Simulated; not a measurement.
Results of a calculation; reference values are marked as such.
All-electron atom: Ne3+ in [He] 2s2 2p1 3p2 (not the ground configuration).

Level of theory: non-relativistic Kohn-Sham, PBE, spin-polarised, spherical densities, point nucleus; open shells are filled with parallel spins first (a radial shooting solver on a logarithmic mesh with Libxc functionals).

Energy parts (hartree):
part                      energy
total                 -119.07478
kinetic                118.92699
electron-nucleus      -263.61141
Hartree                 34.87557
exchange-correlation    -9.26594

Orbitals (lengths in bohr, moments of r in powers of bohr):
\begin{tabular}{lrrrr}
orbital & occ. & eigenvalue (hartree) & <1/r> & <r^4> \\ \hline
1s up & 1 & -35.34470 & 9.615 & 0.002917 \\
1s down & 1 & -35.26574 & 9.629 & 0.002889 \\
2s up & 1 & -4.89663 & 1.978 & 0.7353 \\
2s down & 1 & -4.73301 & 1.955 & 0.7592 \\
2p up & 1 & -4.15406 & 1.899 & 0.6337 \\
2p down & 0 & -3.97246 & 1.880 & 0.6652 \\
3p up & 2 & -1.20661 & 0.6427 & 40.41 \\
\end{tabular}

The highest occupied level is 3p up at -32.834 eV. The configuration is held as typed, so some empty levels lie below it. Spin moment in Bohr magnetons: 3. Virial ratio -V/T = 2.00124.

The calculation behind this took 0.1 s (wall time) on one thread (processor not recorded).
